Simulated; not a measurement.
One step, two centres

Β-hydrogen elimination, with the central atom changed down its group and all else kept; in the first member these bonds form or tighten: B–H; these break or loosen: B–C, C–H.

Gas-phase electronic energies, without zero-point energy, by CCSD(T) at an estimated basis limit (MP2 extrapolated from triple and quadruple zeta, plus CCSD(T) − MP2 in triple zeta); the program, def2-TZVPP and QZVPP, frozen cores, on PBE0-D4/def2-TZVP structures. Extrapolation: Hartree–Fock as exp(−7.88 √X), correlation as X^−2.97. All energies, in eV, count from the reactant; the end structure is reached by relaxing down from the saddle. Brackets give SMILES, or, where every atom is bracketed, only which atoms are joined. Steps whose reference was doubtful or whose search ended elsewhere are left out.

| reactants | products | saddle | end structure |
| --- | --- | --- | --- |
| C₂H₇BO₂ ([CH3][CH2][B]([OH])[OH]) | BH₃O₂ ([OH][BH][OH]) + C₂H₄ (C=C) | ? | 1.327 |
| C₂H₇AlO₂ ([CH3][CH2][Al]([OH])[OH]) | AlH₃O₂ ([OH][AlH][OH]) + C₂H₄ (C=C) | 2.007 | 1.080 |

(1) What is the height of the saddle for C₂H₇BO₂ ([CH3][CH2][B]([OH])[OH])? (An estimate is asked for; the value comes from the calculation.)

No T1 diagnostic of these runs exceeds 0.015.

For scale, one of the runs: CCSD(T)/def2-TZVPP, 264 basis functions, launched by `dft run in.yaml --threads 8 --pin off --events-out ev --progress --plain --max-ram 19148MiB`. Time: 100 s of wall clock on 8 CPU threads of an Arm Neoverse V1; the host was shared. Peak host memory: 6.6 GiB.

Answers

(1) The calculation gives: 3.048 eV relative to the reactant, the higher of the two.
